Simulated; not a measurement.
Cartesian coordinates (Å):
```xyz
12

C     -1.6696    -0.1289    -0.1635
Si    -0.0173     0.6331     0.2754
C      1.3802    -0.6424     0.2392
O      2.6731    -0.0417     0.4120
H     -1.6434    -0.5806    -1.1581
H     -1.9445    -0.9073     0.5528
H     -2.4624     0.6226    -0.1579
H      0.3473     1.6911    -0.7139
H     -0.0711     1.2734     1.6167
H      1.3412    -1.2423    -0.6839
H      1.2678    -1.3488     1.0671
H      2.7623     0.6556    -0.2478
```
Charge 0, spin multiplicity 1.

All values below come from frozen-core CCSD(T)/cc-pVTZ // r2SCAN-D4/def2-TZVP run with an electronic-structure code.

- HF energy: -444.25257 Ha
- MP2 correlation energy: -0.72690 Ha

**Question.** Estimate the CCSD correlation energy, the (T) correction, the total energy and the T1 diagnostic.

**Answer.** 
```yaml
CCSD correlation energy: -0.77331 Ha
"(T) correction": -0.02814 Ha
CCSD(T) total energy: -445.05402 Ha
T1 diagnostic: 0.010
```
